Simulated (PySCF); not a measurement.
Cartesian coordinates in Å; atom numbers follow the order of the lines, from 1:
```xyz
23

Ru    0.2057    0.5440    0.2600
C     0.1013    1.7237    2.1967
C     1.1750    0.8053    2.2876
C     0.6360   -0.5238    2.2032
C    -0.7752   -0.4064    2.0759
C    -1.1144    0.9717    2.0537
H     0.1818    2.8086    2.2398
H     2.2268    1.0594    2.4108
H     1.1974   -1.4539    2.2672
H    -1.4752   -1.2347    1.9776
H    -2.1193    1.3836    1.9805
C     1.7332    0.2333   -0.7386
O     2.7050    0.0420   -1.3179
C    -0.3684    1.8244   -0.9472
O    -0.7282    2.6496   -1.6616
C    -0.7845   -0.9625   -0.9031
C    -0.6108   -0.8792   -2.3694
C     0.1440   -1.6883   -3.1223
H    -1.8480   -0.8534   -0.6373
H    -0.4200   -1.9294   -0.5226
H    -1.1439   -0.0604   -2.8715
H     0.7055   -2.5191   -2.6813
H     0.2335   -1.5448   -4.2020
```

Geometry: PBE0-D3(BJ)/def2-SVP; GIAO absolute shieldings from PySCF, gas phase, scalar relativity only through the core potential, averaged over equivalent atoms.

At B3LYP/pcSseg-1 (def2-TZVP on Ru) (294 basis functions, 2.7 min wall time (5.6 min CPU) on 2 threads of an AMD EPYC 7571, shared host):
```json
{"atoms": "C12/C14", "σ (ppm)": "-47.0"}
{"atoms": "C17", "σ (ppm)": "20.5"}
{"atoms": "C18", "σ (ppm)": "66.0"}
{"atoms": "C2/C3/C4/C5/C6", "σ (ppm)": "86.3"}
{"atoms": "C16", "σ (ppm)": "160.6"}
{"atoms": "H21", "σ (ppm)": "25.04"}
{"atoms": "H7/H8/H9/H10/H11", "σ (ppm)": "26.48"}
{"atoms": "H22/H23", "σ (ppm)": "26.51"}
{"atoms": "H19/H20", "σ (ppm)": "29.29"}
{"atoms": "O13/O15", "σ (ppm)": "-71.3"}
```

Predict the values at PBE0/pcSseg-1 (def2-TZVP on Ru) on the same geometry.

Results:


| atoms | σ at PBE0/pcSseg-1 (def2-TZVP on Ru) | change |
| --- | --- | --- |
| C12/C14 | -41.6 | +5.4 |
| C17 | 27.0 | +6.5 |
| C18 | 70.2 | +4.2 |
| C2/C3/C4/C5/C6 | 92.4 | +6.1 |
| C16 | 168.4 | +7.8 |
| H21 | 24.86 | -0.18 |
| H7/H8/H9/H10/H11 | 26.29 | -0.19 |
| H22/H23 | 26.26 | -0.25 |
| H19/H20 | 29.21 | -0.08 |
| O13/O15 | -69.7 | +1.6 |

The largest change is at C16 (carbon bonded to C, Ru, 2 H). Cost: 294 basis functions. The order of the carbon signals is the same at both levels.

Ru is described by an effective core potential, so it has no shielding of its own here; spin–orbit effects on the atoms bonded to it, which can be large, are absent, and the values of these neighbours are rough. The averaged C atoms aren't alike in the static structure (σ from 68 to 95 ppm); the average presumes fast exchange among these sites.
